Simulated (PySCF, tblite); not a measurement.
Isomers of C5H14SSi. Computed with GFN2-xTB (tblite): harmonic, unscaled wavenumbers at the GFN2-xTB geometry, gas phase. The method is semi-empirical: single wavenumbers can be off by several per cent or more. Modes of hydrogen on silicon can be 10 to 20 % off. One conformer each.

Electronic energies: PBE0-D3(BJ)/def2-SVP at its own geometries (PySCF, gas phase).

| SMILES | electronic energy, lowest = 0 (kJ/mol) |
| --- | --- |
| CCCCCS[SiH3] | 50.8 |
| CC(C)CCS[SiH3] | 46.7 |
| CS[SiH2]C(C)(C)C | 22.1 |
| CC[C@@H](C)CS[SiH3] | 46.4 |
| CC[C@H](C)S[SiH2]C | 0.0 |
| CC(C)(C)CS[SiH3] | 39.4 |

Question: How do GFN2-xTB zero-point energies change the relative energies?

Answer: 
```json
{"SMILES": "CC[C@H](C)S[SiH2]C", "ZPE (kJ/mol)": "461.0", "of it from modes above 1550 cm⁻¹": "243.5", "electronic (kJ/mol)": "0.0", "with ZPE, lowest = 0 (kJ/mol)": "0.0", "lowest mode (cm⁻¹)": "27", "rings": "0"}
{"SMILES": "CS[SiH2]C(C)(C)C", "ZPE (kJ/mol)": "461.1", "of it from modes above 1550 cm⁻¹": "244.0", "electronic (kJ/mol)": "22.1", "with ZPE, lowest = 0 (kJ/mol)": "22.2", "lowest mode (cm⁻¹)": "37", "rings": "0"}
{"SMILES": "CC(C)(C)CS[SiH3]", "ZPE (kJ/mol)": "457.2", "of it from modes above 1550 cm⁻¹": "240.5", "electronic (kJ/mol)": "39.4", "with ZPE, lowest = 0 (kJ/mol)": "35.6", "lowest mode (cm⁻¹)": "20", "rings": "0"}
{"SMILES": "CC[C@@H](C)CS[SiH3]", "ZPE (kJ/mol)": "459.8", "of it from modes above 1550 cm⁻¹": "239.4", "electronic (kJ/mol)": "46.4", "with ZPE, lowest = 0 (kJ/mol)": "45.2", "lowest mode (cm⁻¹)": "32", "rings": "0"}
{"SMILES": "CC(C)CCS[SiH3]", "ZPE (kJ/mol)": "459.2", "of it from modes above 1550 cm⁻¹": "239.3", "electronic (kJ/mol)": "46.7", "with ZPE, lowest = 0 (kJ/mol)": "44.9", "lowest mode (cm⁻¹)": "28", "rings": "0"}
{"SMILES": "CCCCCS[SiH3]", "ZPE (kJ/mol)": "460.3", "of it from modes above 1550 cm⁻¹": "238.6", "electronic (kJ/mol)": "50.8", "with ZPE, lowest = 0 (kJ/mol)": "50.1", "lowest mode (cm⁻¹)": "29", "rings": "0"}
```

The zero-point energies span 3.9 kJ/mol, from `CC(C)(C)CS[SiH3]` to `CS[SiH2]C(C)(C)C`. The lowest isomer stays, but the order above it changes.

Question: And how do the electronic energies of GFN2-xTB itself compare?

Answer: `CC[C@H](C)S[SiH2]C` 30.8; `CS[SiH2]C(C)(C)C` 38.2; `CC(C)(C)CS[SiH3]` 0.0; `CC[C@@H](C)CS[SiH3]` 10.1; `CC(C)CCS[SiH3]` 7.8; `CCCCCS[SiH3]` 13.6 kJ/mol, lowest = 0. Against the energies above, taken from the same isomer `CC[C@H](C)S[SiH2]C`, the largest difference is 70.2 kJ/mol. The two levels were optimised apart and needn't hold the same conformer.

Question: What do entropy and thermal enthalpy add at 298.15 K and 1 bar (rigid rotor, harmonic oscillator, one conformer each)?

Answer: 
| SMILES | point group | symmetry number | S (J/(mol K)) | H − H(0) (kJ/mol) | ZPE + H − H(0) − TS (kJ/mol) |
| --- | --- | --- | --- | --- | --- |
| CC[C@H](C)S[SiH2]C | C1 | 1 | 448.8 | 32.84 | 360.1 |
| CS[SiH2]C(C)(C)C | Cs | 1 | 439.8 | 32.76 | 362.8 |
| CC[C@@H](C)CS[SiH3] | C1 | 1 | 433.2 | 31.32 | 362.0 |
| CC(C)CCS[SiH3] | C1 | 1 | 438.7 | 31.60 | 360.0 |
| CCCCCS[SiH3] | C1 | 1 | 441.8 | 31.47 | 360.1 |

Not tabulated: `CC(C)(C)CS[SiH3]` (lowest mode only 20 cm⁻¹).

Wall-clock times with 21 atoms in the input: PBE0-D3(BJ)/def2-SVP geometry optimisation in PySCF (6 runs), 99 s to 6 min each. They ran on one thread of Arm Neoverse N1 or Intel Xeon at 2.5 GHz. The hosts were shared with other jobs, which can slow a run.
